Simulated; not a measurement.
Reactions of BH$_{7}$SSi$_{2}$ (`[SiH3]BS[SiH3]`).

Program: an electronic-structure code. Geometries: PBE0-D4/def2-TZVP. ΔE: electronic, gas phase. CBS: MP2 limit from def2 TZ/QZ plus the TZ coupled-cluster correction, frozen cores. This one scheme is used for every species. For Br, Ge, Se outer-core shells are correlated without core-valence functions, which leaves a few kJ/mol of doubt a bond. Scalar relativity is left out up to krypton. One conformer a species, not always the lowest.

Q: Order these by ΔE at CCSD(T)/CBS, lowest first. (An estimate is asked.)
A. `[SiH3]BS[SiH3]` + H₂Se → `[SiH3][SeH]` + `BS[SiH3]`
B. `[SiH3]BS[SiH3]` + `BC([SiH3])OC` → `COB[SiH3]` + `BC([SiH3])S[SiH3]`
C. `[SiH3]BS[SiH3]` → `[SiH3][SiH2]BS`
D. `[SiH3]BS[SiH3]` + `C=N` → `C=NB[SiH3]` + `[SiH3]S`
E. `[SiH3]BS[SiH3]` + `CO[SiH](O)Br` → `CO[Si](O)([SiH3])Br` + `BS[SiH3]`
F. `[SiH3]BS[SiH3]` + `CC(N)=S` → `CBS[SiH3]` + `NC([SiH3])=S`
G. `[SiH3]BS[SiH3]` + `F[CH2][GeH2][Cl]` → `[SiH3][BH][GeH2][Cl]` + `FCS[SiH3]`

A: B (-22.2 kcal/mol), A (-17.0 kcal/mol), F (-8.9 kcal/mol), D (-6.8 kcal/mol), E (-1.9 kcal/mol), C (+9.3 kcal/mol), G (+28.0 kcal/mol).

Largest T1 diagnostic: 0.018, for `NC([SiH3])=S`.

Wall times of runs on species here: PBE0-D4/def2-TZVP vibrational analysis (13 runs), 4.5 s to 6.1 min each. They ran on 2 to 4 threads of various AMD EPYC, Arm Neoverse and Intel Xeon processors (where recorded). Some shared hosts; development build.
